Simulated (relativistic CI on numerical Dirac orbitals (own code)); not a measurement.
Mc LXX: q coefficients and field-shift factors

Method of calculation: Dirac-Coulomb-Breit CI, separate exchange-only KLI orbitals for each configuration, derivatives by finite differences, unscaled Slater integrals, QED left out (own radial code, finite nucleus).

Configurations in the expansion (outside the closed core [Ar] 3d10): 4s2.4p6.4d10, 4s2.4p6.4d9.4f, 4s2.4p5.4d10.4f, 4s.4p6.4d10.4f, 4s2.4p6.4d9.5s, 4s2.4p6.4d9.5p. Double excitations out of closed p, d and f shells are left out; levels of such configurations are missing from the list, as are those of other unlisted configurations, and high levels can miss mixing partners.

With x = (α/α₀)² − 1 an excitation energy changes as ω = ω₀ + qx; K = 2q/ω₀ is the relative enhancement. Terms are leading LS components, so labels can repeat. The field-shift factor is F = δν/δ⟨r²⟩ for the transition from the lowest level.

Lowest level 4s2.4p6.4d10 1S_0.

| Level | ω₀ (cm⁻¹) | q (cm⁻¹) | K | F (GHz/fm²) |
| --- | --- | --- | --- | --- |
| 4s2.4p6.4d9.4f 3P°_0 | 3155185 | 24340 | 0.0154 | 734 |
| 4s2.4p6.4d9.4f 3P°_1 | 3215517 | 32770 | 0.0204 | 743 |
| 4s2.4p6.4d9.4f 3H°_5 | 3257993 | 14460 | 0.00888 | 741 |
| 4s2.4p6.4d9.4f 3D°_2 | 3276683 | 22820 | 0.0139 | 743 |
| 4s2.4p6.4d9.4f 3F°_3 | 3317448 | 20790 | 0.0125 | 744 |
| 4s2.4p6.4d9.4f 3G°_4 | 3324835 | 18210 | 0.011 | 747 |
| 4s2.4p6.4d9.4f 3H°_6 | 3665197 | 419000 | 0.229 | 927 |
| 4s2.4p6.4d9.4f 1D°_2 | 3684344 | 426200 | 0.231 | 929 |
| 4s2.4p6.4d9.4f 3F°_4 | 3745308 | 423900 | 0.226 | 930 |
| 4s2.4p6.4d9.4f 3G°_5 | 3770989 | 422400 | 0.224 | 937 |
| 4s2.4p6.4d9.4f 3D°_3 | 3781184 | 424700 | 0.225 | 938 |
| 4s2.4p6.4d9.4f 3D°_1 | 3956437 | 539300 | 0.273 | 985 |
| 4s2.4p6.4d9.4f 3H°_4 | 4617978 | 1.455e+06 | 0.63 | 1280 |
| 4s2.4p6.4d9.4f 3F°_2 | 4654907 | 1.461e+06 | 0.628 | 1280 |
| 4s2.4p6.4d9.4f 3G°_3 | 4732205 | 1.462e+06 | 0.618 | 1290 |
| 4s2.4p6.4d9.4f 3P°_2 | 5030227 | 1.864e+06 | 0.741 | 1460 |
| 4s2.4p6.4d9.4f 1P°_1 | 5060479 | 1.362e+06 | 0.538 | 1300 |
| 4s2.4p6.4d9.4f 3H°_5 | 5077891 | 1.862e+06 | 0.733 | 1470 |
| 4s2.4p6.4d9.4f 3F°_3 | 5124582 | 1.867e+06 | 0.729 | 1470 |
| 4s2.4p6.4d9.4f 3G°_4 | 5140791 | 1.867e+06 | 0.726 | 1470 |
| 4s2.4p5.4d10.4f 3D_1 | 7657088 | 1.749e+06 | 0.457 | 1980 |
| 4s2.4p5.4d10.4f 3G_4 | 7724775 | 1.747e+06 | 0.452 | 1980 |
| 4s2.4p5.4d10.4f 3D_2 | 7741738 | 1.76e+06 | 0.455 | 1990 |

At this charge energies of transitions that change n are usually good to better than 1 %, and those within a shell (Δn = 0) to a few per cent.
